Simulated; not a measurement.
A made-up structure of CH₄BNS, closed shell:

```
8
angstrom
B -0.4818 0.2897 -0.7126
C 0.7339 0.3331 0.2455
N 1.6343 0.3261 0.9683
S -1.1778 -1.4779 -0.5108
H -1.2268 1.1876 -0.4060
H -0.9451 -2.7549 -0.9167
H 2.3919 0.2049 1.6032
H -1.8465 -1.2845 0.6368
```

It is relaxed with PBE-D4/def2-SVP and then PBE0-D4/def2-TZVP. Atoms count as bonded within 1.22 times the sum of their covalent radii (H–H: 0.88 Å). The end point is not checked to be a true minimum.

Q: Does its bonding change? (Judge from chemistry; the calculation decides.)

A: Computed: No: no bond forms or breaks.

Where it ends: The first stage lowers the energy by 2.48 eV in 20 steps. It ends as CH₄BNS ([NH][C][BH][SH2]):
```xyz
8
angstrom
B -0.5427 0.3102 -0.3555
C 0.7381 0.2180 0.2556
N 1.8777 0.0855 0.6704
S -1.5208 -1.2503 -0.4643
H -1.0777 1.2420 -0.8605
H -0.6768 -2.2624 -0.7732
H 2.0338 0.2564 1.6650
H -1.7497 -1.7755 0.7702
```

Labels in which every atom is bracketed show which atoms are joined, not bond orders.

For scale, one of the runs: PBE0-D4/def2-TZVP relaxation, 154 basis functions, launched by `dft run in.yaml --threads 2 --pin off --events-out ev --progress --plain --max-ram 4352MiB`. Hardware: 2 CPU threads of an Arm Neoverse V2, shared host. Wall time about 48 s.
